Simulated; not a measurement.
Exchange energies: the exact (Fock) value of the Kohn-Sham orbitals and density-functional approximations, as 100 (|E| - |E exact|)/|E exact|, negative where the magnitude is too small. Species: Cr [Ar] 3d5 4s1; Ra+ [Rn] 7s1; As [Ar] 3d10 4s2 4p3. Method: non-relativistic Kohn-Sham, exchange-only PBE, spin-polarised, spherical densities, point nucleus; computed with a radial shooting solver on a logarithmic mesh with Libxc functionals. Every spin shell is full or empty, so the densities are truly spherical. Functionals are evaluated on that one density, not self-consistently.

| functional | Cr | Ra+ | As |
|---|---|---|---|
| exact (hartree) | -47.5764 | -401.166 | -81.3416 |
| LDA | -6.41 | -3.69 | -5.61 |
| PBEsol | -2.69 | -1.77 | -2.47 |
| RPBE | +0.24 | -0.27 | -0.01 |
| PW91 | +0.29 | 0.00 | +0.15 |
| PW86 | +0.63 | -0.46 | +0.23 |
| APBE | +0.85 | +0.19 | +0.59 |
| SCAN | +0.53 | +0.01 | +0.34 |
| TASK | -2.61 | -1.79 | -2.44 |
| MVS | +0.12 | +0.03 | +0.12 |

Timing: 3 timed runs behind this took 0.24 to 0.44 s of wall time each, on one thread (processor not recorded).
